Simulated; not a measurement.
## Ligand exchange: Cd(CH3)(NH2) + C2H7InO → Cd(CH3)(OH) + C2H8InN

Gas-phase species: Cd(CH3)(NH2), singlet; C2H7InO `C[CH2][InH][OH]`, singlet; Cd(CH3)(OH), singlet; C2H8InN `C[CH2][InH][NH2]`, singlet. The partners trade NH2 for OH: Cd–NH2 and In–OH bonds give way to Cd–OH and In–NH2.

Shapes, held fixed at every level: PBE0-D4/def2-TZVP. Flexible molecules stand in one conformer, not always the lowest. Programs: an electronic-structure code. Electronic energies: no zero-point or thermal term.

```
               level                    kind  ΔE (kJ/mol)  less CCSD(T)/def2-TZVPP
   PBE-D4/def2-TZVPP                     GGA         -1.9                     +0.9
r2SCAN-D4/def2-TZVPP                meta-GGA         -3.2                     -0.4
  PBE0-D4/def2-TZVPP           global hybrid         -3.4                     -0.6
  wB97M-V/def2-TZVPP  range-separated hybrid         -4.1                     -1.3
  wB97X-V/def2-TZVPP  range-separated hybrid         -4.6                     -1.8
   B2PLYP/def2-TZVPP           double hybrid         -2.2                     +0.6
        MP2/def2-SVP     perturbation theory         +0.5                     +3.3
  CCSD(T)/def2-TZVPP   coupled cluster or CI         -2.8                      0.0
```

The highest level, CCSD(T)/def2-TZVPP, gives ΔE = -2.8 kJ/mol; the levels span -4.6 to +0.5. That is about zero within the method's error. They disagree on the sign: 1 of 8 are positive. The column of differences is taken from that level and isn't an error. No measured value is set beside it here. For atoms past krypton def2 sets carry core potentials with scalar relativity. Outer-core shells of Cd, In are correlated, in sets that cover them unevenly.

Cost: 34 timed runs behind this (inputs of 7 to 12 atoms) took 1.1 to 89 s of wall time each (median 3 s), on 4 threads of various Arm Neoverse and Intel Xeon processors (where recorded). For example: PBE-D4/def2-TZVPP single point (4 runs, 7 to 12 atoms), 1.1 to 1.5 s each; PBE0-D4/def2-TZVP vibrational analysis (2 runs, 11 to 12 atoms), 89 s each. The times give a sense of scale, and aren't a controlled comparison. Some hosts were shared with other jobs. The program was a development build.
